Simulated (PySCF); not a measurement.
Someone meant to run CCSD/STO-3G run with PySCF on B2F4, charge +1, doublet, geometry from GFN2-xTB (a state made from the parent by changing its charge; the spin is typed, not shown lowest).

Here is a job for PySCF.
```python
from pyscf import gto, scf, cc

mol = gto.Mole()
mol.atom = '''
F 
B  1 1.269631
F  2 1.269631 1 2.226795
B  2 1.965106 1 116.207011 3 -180.000000
F  4 1.269631 2 116.207010 1 84.861954
F  4 1.269631 5 127.585979 2 179.999999
'''
mol.basis = 'sto-3g'
mol.charge = 1
mol.spin = 1
mol.verbose = 4
mol.build()

mf = scf.UHF(mol)
mf.kernel()

mycc = cc.CCSD(mf)
mycc.kernel()
print('E(CCSD) = %.10f' % mycc.e_tot)
```

The log (banner, timings and long lists left out):

```
cycle = 9  E_corr(UCCSD) = -0.153187981711896  dE = -0.000519492033  norm(t1,t2) = 0.00661238
cycle = 10  E_corr(UCCSD) = -0.153445506282178  dE = -0.00025752457  norm(t1,t2) = 0.00478884
cycle = 11  E_corr(UCCSD) = -0.153562449719352  dE = -0.000116943437  norm(t1,t2) = 0.00375714
cycle = 12  E_corr(UCCSD) = -0.153650342204069  dE = -8.78924847e-05  norm(t1,t2) = 0.00308255
cycle = 13  E_corr(UCCSD) = -0.153722936941324  dE = -7.25947373e-05  norm(t1,t2) = 0.0025808
cycle = 14  E_corr(UCCSD) = -0.1537657175744  dE = -4.27806331e-05  norm(t1,t2) = 0.00241178
cycle = 15  E_corr(UCCSD) = -0.153759353344257  dE = 6.36423014e-06  norm(t1,t2) = 0.00243366
cycle = 16  E_corr(UCCSD) = -0.153738612593506  dE = 2.07407508e-05  norm(t1,t2) = 0.0024252
cycle = 17  E_corr(UCCSD) = -0.153742871868462  dE = -4.25927496e-06  norm(t1,t2) = 0.00238371
cycle = 18  E_corr(UCCSD) = -0.153749642752171  dE = -6.77088371e-06  norm(t1,t2) = 0.00237255
cycle = 19  E_corr(UCCSD) = -0.153755802695653  dE = -6.15994348e-06  norm(t1,t2) = 0.00239741
cycle = 20  E_corr(UCCSD) = -0.153767703055725  dE = -1.19003601e-05  norm(t1,t2) = 0.00237917
cycle = 21  E_corr(UCCSD) = -0.153746957530141  dE = 2.07455256e-05  norm(t1,t2) = 0.00239714
cycle = 22  E_corr(UCCSD) = -0.153733790947417  dE = 1.31665827e-05  norm(t1,t2) = 0.00236331
cycle = 23  E_corr(UCCSD) = -0.153763560664704  dE = -2.97697173e-05  norm(t1,t2) = 0.00220704
cycle = 24  E_corr(UCCSD) = -0.15382976393133  dE = -6.62032666e-05  norm(t1,t2) = 0.00209487
cycle = 25  E_corr(UCCSD) = -0.153883494620185  dE = -5.37306889e-05  norm(t1,t2) = 0.0020382
cycle = 26  E_corr(UCCSD) = -0.153882850265193  dE = 6.44354992e-07  norm(t1,t2) = 0.00204414
cycle = 27  E_corr(UCCSD) = -0.153887686791809  dE = -4.83652662e-06  norm(t1,t2) = 0.00203919
cycle = 28  E_corr(UCCSD) = -0.153881972766239  dE = 5.71402557e-06  norm(t1,t2) = 0.00203167
cycle = 29  E_corr(UCCSD) = -0.153888555292734  dE = -6.5825265e-06  norm(t1,t2) = 0.00204076
cycle = 30  E_corr(UCCSD) = -0.153885066058965  dE = 3.48923377e-06  norm(t1,t2) = 0.00202748
cycle = 31  E_corr(UCCSD) = -0.153918533840142  dE = -3.34677812e-05  norm(t1,t2) = 0.00202894
cycle = 32  E_corr(UCCSD) = -0.153882771741388  dE = 3.57620988e-05  norm(t1,t2) = 0.00205383
cycle = 33  E_corr(UCCSD) = -0.153879404906164  dE = 3.36683522e-06  norm(t1,t2) = 0.00201537
cycle = 34  E_corr(UCCSD) = -0.153912605166874  dE = -3.32002607e-05  norm(t1,t2) = 0.00197008
cycle = 35  E_corr(UCCSD) = -0.153979259017757  dE = -6.66538509e-05  norm(t1,t2) = 0.00191761
cycle = 36  E_corr(UCCSD) = -0.154012122997457  dE = -3.28639797e-05  norm(t1,t2) = 0.00185514
cycle = 37  E_corr(UCCSD) = -0.154013065895758  dE = -9.42898301e-07  norm(t1,t2) = 0.0018356
cycle = 38  E_corr(UCCSD) = -0.154008396176053  dE = 4.6697197e-06  norm(t1,t2) = 0.00183867
cycle = 39  E_corr(UCCSD) = -0.154012255043765  dE = -3.85886771e-06  norm(t1,t2) = 0.00184066
cycle = 40  E_corr(UCCSD) = -0.154009829219103  dE = 2.42582466e-06  norm(t1,t2) = 0.00184244
cycle = 41  E_corr(UCCSD) = -0.154006939715731  dE = 2.88950337e-06  norm(t1,t2) = 0.00184011
cycle = 42  E_corr(UCCSD) = -0.153996725077987  dE = 1.02146377e-05  norm(t1,t2) = 0.00183506
cycle = 43  E_corr(UCCSD) = -0.153984066047956  dE = 1.265903e-05  norm(t1,t2) = 0.00183269
cycle = 44  E_corr(UCCSD) = -0.153994343818884  dE = -1.02777709e-05  norm(t1,t2) = 0.0018384
cycle = 45  E_corr(UCCSD) = -0.154011321001542  dE = -1.69771827e-05  norm(t1,t2) = 0.00182196
cycle = 46  E_corr(UCCSD) = -0.154008084438931  dE = 3.23656261e-06  norm(t1,t2) = 0.00179493
cycle = 47  E_corr(UCCSD) = -0.154024577572034  dE = -1.64931331e-05  norm(t1,t2) = 0.00178463
cycle = 48  E_corr(UCCSD) = -0.154023569277824  dE = 1.00829421e-06  norm(t1,t2) = 0.00178511
cycle = 49  E_corr(UCCSD) = -0.153995608259813  dE = 2.7961018e-05  norm(t1,t2) = 0.00178449
cycle = 50  E_corr(UCCSD) = -0.153989402920779  dE = 6.20533903e-06  norm(t1,t2) = 0.00176864
UCCSD not converged
E(UCCSD) = 248.5615720941885  E_corr = -0.1539894029207787
E(CCSD) = 248.5615720942
```

Problem. Find the mistake and give the fix.

Solution. The angle in row 3 of the Z-matrix is in radians. The run doesn't converge: `UCCSD not converged`. Mend: give it in degrees.
```diff
 B  1 1.269631
-F  2 1.269631 1 2.226795
+F  2 1.269631 1 127.585979
 B  2 1.965106 1 116.207011 3 -180.000000
```
The mended run converges to -441.03366 Eh.
